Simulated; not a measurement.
A set of 12 reactions (isomerisation), with CCSD(T)/CBS values in kJ/mol:

```json
{"reaction": "`CC1=NC1` → `CC=C=N`", "ΔE": "-50.1"}
{"reaction": "`COC#CN` → `CC(N)=C=O`", "ΔE": "-164.8"}
{"reaction": "`C[Si](N)(O)F` → `N[SiH](F)CO`", "ΔE": "235.2"}
{"reaction": "`OC1C[SiH2]1` → `CC[Si]O`", "ΔE": "-182.3"}
{"reaction": "`C[SiH2]B(C)C` → `B[Si](C)(C)C`", "ΔE": "21.4"}
{"reaction": "`CC1(O)CC1` → `CC(C)C=O`", "ΔE": "-69.2"}
{"reaction": "`CC1=NC1` → `C#CNC`", "ΔE": "37.2"}
{"reaction": "`C[C@@H]1O[C@H]1C` → `CC1COC1`", "ΔE": "21.4"}
{"reaction": "`COC#CN` → `CC(=N)C=O`", "ΔE": "-209.4"}
{"reaction": "`C[N](C)[SbH2]` → `[CH3][SbH][CH2]N`", "ΔE": "-53.0"}
{"reaction": "`C[N](C)[SbH2]` → `C[CH](N)[SbH2]`", "ΔE": "-34.9"}
{"reaction": "`C[N](C)[SbH2]` → `CC[NH][SbH2]`", "ΔE": "-47.9"}
```

Isolated molecules relaxed with PBE0-D4/def2-TZVP; ΔE leaves out vibrations. CCSD(T)/CBS is the MP2 limit (def2-TZVPP, def2-QZVPP) plus CCSD(T) − MP2 in def2-TZVPP, frozen cores. Functionals use def2-TZVPP. B3LYP here is the variant with VWN-RPA as its local correlation; programs differ in this. Elements past krypton have def2 core potentials. For Sb outer-core shells are correlated without core-valence functions, which leaves a few kJ/mol of doubt a bond. Each species was taken in one conformer, which may not be the lowest.

**Question.** Give the mean, mean absolute and largest difference (level minus CCSD(T)/CBS, kJ/mol) for: PBE-D4, PBE0-D4, B3LYP-D4, ωB97M-V, B2PLYP, r2SCAN, CCSD/def2-TZVPP, CCSD(T)/def2-TZVPP, HF/def2-QZVPP, MP2/def2-QZVPP, SCS-MP2/def2-QZVPP, HF/CBS(def2), MP2/CBS(def2), CCSD/CBS(def2). (Best estimate.)

**Answer.** Computed: 
```tsv
level	mean	mean absolute	largest
PBE-D4	1.9	8.0	16.2
PBE0-D4	3.4	6.6	16.8
B3LYP-D4	-1.5	5.9	-17.2
ωB97M-V	0.4	2.5	4.2
B2PLYP	-0.6	4.0	-9.5
r2SCAN	2.4	6.6	19.1
CCSD/def2-TZVPP	-0.3	1.9	4.9
CCSD(T)/def2-TZVPP	-0.5	2.3	-6.1
HF/def2-QZVPP	-1.8	8.8	-17.9
MP2/def2-QZVPP	2.8	3.8	7.7
SCS-MP2/def2-QZVPP	1.3	2.3	6.2
HF/CBS(def2)	-1.8	8.9	-17.9
MP2/CBS(def2)	2.8	4.2	8.7
CCSD/CBS(def2)	0.2	1.9	4.4
```

The largest T1 diagnostic in the set is 0.015, for `CC(N)=C=O` (customary mark 0.02).

CCSD(T)/CBS is a level of theory with its own doubt, and the functionals carry their triple-zeta basis error, so these figures describe this set and don't rank the functionals.

Wall-clock times of runs on species here (9 to 16 atoms): PBE-D4/def2-TZVPP single point (20 runs), 1.2 to 3.9 s each; B3LYP-D4/def2-TZVPP single point (20 runs), 2 to 8.5 s each; B97M-V/def2-TZVPP single point (13 runs), 3.4 to 14 s each; MP2/def2-QZVPP single point (20 runs), 9.5 to 47 s each; PBE0-D4/def2-TZVP relaxation (20 runs), 12 s to 1.9 min each; CCSD(T)/def2-TZVPP single point (20 runs), 27 s to 22 min each. They ran on 2 to 4 threads of various AMD EPYC, Arm Neoverse and Intel Xeon processors (where recorded). Some hosts were shared, and the program was a development build.
